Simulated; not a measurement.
Values are calculated unless marked as measured or tabulated.
Eu, configuration [Xe] 4f7 6s2 (the NIST ground configuration). Level of theory: Dirac Kohn-Sham, PBE, spin-unpolarised, spherical densities, finite nucleus; open shells fill j = l - 1/2 first; Fermi nuclear charge, rms radius 5.1115 fm (a radial shooting solver on a logarithmic mesh with Libxc functionals).

Unscreened Slater integrals over Kohn-Sham orbitals (hartree). Large and small components are both included. Empty in this configuration: 5d3/2.

\begin{tabular}{lr}
integral & value \\ \hline
F0(4f7/2,4f7/2) & 0.96570 \\
F2(4f7/2,4f7/2) & 0.43976 \\
F4(4f7/2,4f7/2) & 0.27249 \\
F6(4f7/2,4f7/2) & 0.19511 \\
F0(4f7/2,4f5/2) & 0.97493 \\
F2(4f7/2,4f5/2) & 0.44469 \\
F4(4f7/2,4f5/2) & 0.27566 \\
G2(4f7/2,4f5/2) & 0.44382 \\
G4(4f7/2,4f5/2) & 0.27515 \\
G6(4f7/2,4f5/2) & 0.19705 \\
F0(4f7/2,6s1/2) & 0.27528 \\
G3(4f7/2,6s1/2) & 0.010748 \\
F0(4f7/2,5p3/2) & 0.63880 \\
F2(4f7/2,5p3/2) & 0.22576 \\
G2(4f7/2,5p3/2) & 0.13023 \\
G4(4f7/2,5p3/2) & 0.097216 \\
F0(4f7/2,5d3/2) & 0.38085 \\
F2(4f7/2,5d3/2) & 0.085498 \\
G3(4f7/2,5d3/2) & 0.036265 \\
G5(4f7/2,5d3/2) & 0.026376 \\
F0(4f5/2,4f5/2) & 0.98433 \\
F2(4f5/2,4f5/2) & 0.44977 \\
F4(4f5/2,4f5/2) & 0.27894 \\
F0(4f5/2,6s1/2) & 0.27566 \\
G3(4f5/2,6s1/2) & 0.010233 \\
F0(4f5/2,5p3/2) & 0.64192 \\
F2(4f5/2,5p3/2) & 0.22466 \\
G2(4f5/2,5p3/2) & 0.12759 \\
G4(4f5/2,5p3/2) & 0.095611 \\
F0(4f5/2,5d3/2) & 0.38178 \\
F2(4f5/2,5d3/2) & 0.084148 \\
G1(4f5/2,5d3/2) & 0.049187 \\
G3(4f5/2,5d3/2) & 0.034933 \\
F0(6s1/2,6s1/2) & 0.21142 \\
F0(6s1/2,5p3/2) & 0.26577 \\
G1(6s1/2,5p3/2) & 0.019276 \\
F0(6s1/2,5d3/2) & 0.23339 \\
G2(6s1/2,5d3/2) & 0.084805 \\
F0(5p3/2,5p3/2) & 0.54209 \\
F2(5p3/2,5p3/2) & 0.29051 \\
F0(5p3/2,5d3/2) & 0.35788 \\
F2(5p3/2,5d3/2) & 0.14894 \\
G1(5p3/2,5d3/2) & 0.16487 \\
G3(5p3/2,5d3/2) & 0.099539 \\
F0(5d3/2,5d3/2) & 0.28044 \\
F2(5d3/2,5d3/2) & 0.13260 \\
\end{tabular}

Time and hardware: the calculation behind this needed 0.2 s (wall time) on one thread (processor not recorded).
